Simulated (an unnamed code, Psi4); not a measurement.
Psi4 was given this input:
```
memory 2 GB

molecule {
1 1
  N     0.62299801   -1.54036233    0.08250806
  Si    1.73964170   -0.32533015   -0.18897763
  N     1.11405294    1.22550422   -0.16891072
  Si   -0.60285170    1.73300251    0.00928528
  N    -1.49639650    0.25526403   -0.12757313
  Si   -1.16019011   -1.39605226    0.27350873
  H     0.95028882   -2.49475643    0.13332461
  H     3.13092010   -0.59443914   -0.43434845
  H     1.74763573    2.00385493   -0.28412092
  H    -0.88752388    2.57630217   -1.14445312
  H    -0.67403132    2.35717295    1.32784228
  H    -2.47003439    0.41044644   -0.34095973
  H    -1.73856370   -2.26547213   -0.74299525
  H    -1.41567068   -1.73863140    1.67011209
}

set basis sto-3g
set scf_type pk
set puream true
set d_convergence 1e-8
set dft_radial_points 99
set dft_spherical_points 590

energy('r2scan')
print_variables()
```

Question: Write the same job for the unnamed code.

Answer: One answer among several that fit: 
Unnamed-code input:
```yaml
crystal:
  periodic: [false, false, false]
  atoms:
    - {symbol: N, position_ang: [0.62299801, -1.54036233, 0.08250806]}
    - {symbol: Si, position_ang: [1.73964170, -0.32533015, -0.18897763]}
    - {symbol: N, position_ang: [1.11405294, 1.22550422, -0.16891072]}
    - {symbol: Si, position_ang: [-0.60285170, 1.73300251, 0.00928528]}
    - {symbol: N, position_ang: [-1.49639650, 0.25526403, -0.12757313]}
    - {symbol: Si, position_ang: [-1.16019011, -1.39605226, 0.27350873]}
    - {symbol: H, position_ang: [0.95028882, -2.49475643, 0.13332461]}
    - {symbol: H, position_ang: [3.13092010, -0.59443914, -0.43434845]}
    - {symbol: H, position_ang: [1.74763573, 2.00385493, -0.28412092]}
    - {symbol: H, position_ang: [-0.88752388, 2.57630217, -1.14445312]}
    - {symbol: H, position_ang: [-0.67403132, 2.35717295, 1.32784228]}
    - {symbol: H, position_ang: [-2.47003439, 0.41044644, -0.34095973]}
    - {symbol: H, position_ang: [-1.73856370, -2.26547213, -0.74299525]}
    - {symbol: H, position_ang: [-1.41567068, -1.73863140, 1.67011209]}
basis:
  gaussian:
    orbitals: STO-3G
hamiltonian:
  xc: r2scan
total_charge: 1
accuracy: high
```

Both were run: Psi4 gave -1025.131855 Eh and the unnamed code -1025.132195 Eh, 0.340 mEh apart.
